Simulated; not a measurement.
A set of 12 reactions (ligand exchange), with CCSD(T)/CBS values in kJ/mol:

```
                                                                reaction      ΔE
          `O[SiH2][SiH](O)F` + `[SiH3]P` → `O[SiH2]P[SiH3]` + `O[SiH2]F`   -50.3
  `OB([SiH3])OCF` + `[CH3][AlH][TeH]` → `[CH3][AlH][Te][SiH3]` + `OBOCF`   -96.1
                       `ClC[SiH2][SnH3]` + NH₃ → `N[SiH2][SnH3]` + `CCl`   -43.0
      `C[Se][Ti]([OH])([F])[Cl]` + H–F → `C[Se][Ti]([OH])([F])[F]` + HCl    -4.1
                  `[CH3][SnH3]` + `[AlH2][SH]` → `[AlH2][S][SnH3]` + CH₄   -92.4
    `[CH3][Zr]([Cl])([Cl])[Cl]` + HCl → `[Cl][Zr]([Cl])([Cl])[Cl]` + CH₄  -199.5
                     `BC(Cl)CC` + `C#C[SiH2]O` → `BO[SiH2]C#C` + `CCCCl`  -123.1
                     `N[SiH2][SiH](O)S` + H–F → `O[SiH](F)S` + `N[SiH3]`  -158.2
      `[NH2][Ga]([SH])[SiH2]F` + H₂S → `[NH2][Ga]([SH])[SH]` + `F[SiH3]`   -75.7
                `[CH3][In]([Cl])[Br]` + H–F → `[CH3][In]([F])[Cl]` + HBr    78.0
`[OH][Ti]([F])([Cl])[SeH]` + `CNC` → `C[N](C)[Ti]([F])([Cl])[SeH]` + H₂O     8.6
                         `[NH2][AlH][BH]F` + H–F → `F[BH][AlH][F]` + NH₃   -88.0
```

Isolated molecules relaxed with PBE0-D4/def2-TZVP; ΔE leaves out vibrations. CCSD(T)/CBS is the MP2 limit (def2-TZVPP, def2-QZVPP) plus CCSD(T) − MP2 in def2-TZVPP, frozen cores. This one scheme is used for every species. DFT in def2-TZVPP. B3LYP here is the variant with VWN-RPA as its local correlation; programs differ in this. Elements past krypton have def2 core potentials. For Br, Ga, In, Se, Sn, Te, Ti, Zr outer-core shells are correlated without core-valence functions, which leaves a few kJ/mol of doubt a bond. Scalar relativity is left out up to krypton. One conformer a species, not always the lowest. Close contacts that the SMILES don't draw, and that count in the energies: Cl···B 2.13 Å in `BC(Cl)CC`.

(1) Give the mean, mean absolute and largest difference (level minus CCSD(T)/CBS, kJ/mol) for: PBE-D4, r2SCAN-D4, PBE0-D4, B3LYP-D4, ωB97M-V, r2SCAN, B3LYP, HF/def2-TZVPP, MP2/def2-TZVPP, HF/def2-QZVPP, MP2/def2-QZVPP, SCS-MP2/def2-QZVPP, HF/CBS(def2), CCSD/CBS(def2). (Estimate.)

The largest T1 diagnostic in the set is 0.023, for `[OH][Ti]([F])([Cl])[SeH]` (customary mark 0.02).

CCSD(T)/CBS is a level of theory with its own doubt, and the functionals carry their triple-zeta basis error, so these figures describe this set and don't rank the functionals.

## Answers

(1) The calculation gave: 
| level | mean | mean absolute | largest |
| --- | --- | --- | --- |
| PBE-D4 | 5.8 | 9.7 | 23.3 |
| r2SCAN-D4 | -0.3 | 6.3 | 19.1 |
| PBE0-D4 | 4.0 | 5.7 | 16.0 |
| B3LYP-D4 | -0.5 | 6.2 | 16.5 |
| ωB97M-V | -0.5 | 5.5 | 21.3 |
| r2SCAN | -0.5 | 7.1 | 22.6 |
| B3LYP | -1.5 | 12.0 | 33.0 |
| HF/def2-TZVPP | -8.6 | 17.6 | 47.3 |
| MP2/def2-TZVPP | -2.5 | 5.2 | -10.0 |
| HF/def2-QZVPP | -9.6 | 18.1 | 47.3 |
| MP2/def2-QZVPP | -3.2 | 6.1 | -12.6 |
| SCS-MP2/def2-QZVPP | -4.5 | 4.5 | -12.1 |
| HF/CBS(def2) | -9.7 | 18.1 | 47.3 |
| CCSD/CBS(def2) | -0.7 | 3.3 | 8.9 |

Wall-clock times of runs on species here (2 to 14 atoms): PBE-D4/def2-TZVPP single point (42 runs), 0.2 to 15 s each on 2 to 4 threads, plus one NVIDIA H100 GPU for 3 of the runs; B3LYP-D4/def2-TZVPP single point (42 runs), 0.25 to 18 s each on 2 to 4 threads, plus one NVIDIA H100 GPU for 3 of the runs; B97M-V/def2-TZVPP single point (34 runs), 0.45 to 31 s each on 2 to 4 threads, plus one NVIDIA H100 GPU for one of the runs; CCSD(T)/def2-QZVPP single point (12 runs), 0.75 to 59 s each on 2 to 4 threads, plus one NVIDIA H100 GPU for one of the runs; PBE0-D4/def2-TZVP relaxation (42 runs), 0.6 s to 3.2 min each on 2 to 4 threads, plus one NVIDIA H100 GPU for 4 of the runs; PBE0-D4/def2-TZVP vibrational analysis (33 runs), 0.8 s to 4.1 min each on 2 to 4 threads. They ran on various AMD EPYC, Arm Neoverse and Intel Xeon processors (where recorded). Some hosts and some GPUs were shared with other jobs. The program was a development build.
